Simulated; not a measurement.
Species: S5+. Configuration: [Ne] 3p1 (not the ground configuration). Method: non-relativistic Kohn-Sham, PBE, spin-unpolarised, spherical densities, point nucleus; computed with a radial shooting solver on a logarithmic mesh with Libxc functionals.

Normalised radial functions P(r) = r R(r), r in bohr:

```
   r/bohr * 2p, o 3p (the largest magnitude, 1.46, reaches the edge; | marks zero, & curves that meet)
 0.003946                             &
 0.004976                             &
 0.006326                             &
 0.007978                             &
  0.01006                             &
  0.01269                             &
    0.016                             o*
  0.02034                             o*
  0.02565                             |&
  0.03235                             |o*
   0.0408                             |o *
  0.05145                             | o *
  0.06541                             | o   *
  0.08249                             |  o     *
    0.104                             |    o      *
   0.1312                             |     o         *
   0.1668                             |      o            *
   0.2103                             |       o              *
   0.2652                             |        o                *
   0.3345                             |       o                  *
   0.4218                             |    o                   *
   0.5363                             |o                   *
   0.6763                        o    |               *
   0.8529                  o          |         *
    1.076              o              |    *
    1.356            o                | *
    1.724               o             |*
    2.175                   o         *
    2.743                        o    *
    3.459                           o *
    4.362                             &
```

2p: eigenvalue -237.21 eV, 0 radial nodes, <r> = 0.438 bohr, 90 % of the charge inside 0.728 bohr. 3p: eigenvalue -68.057 eV, 1 radial node at r = 0.560 bohr, <r> = 1.50 bohr, 90 % of the charge inside 2.23 bohr.

The calculation behind this took 0.04 s of wall time on one thread (processor not recorded).
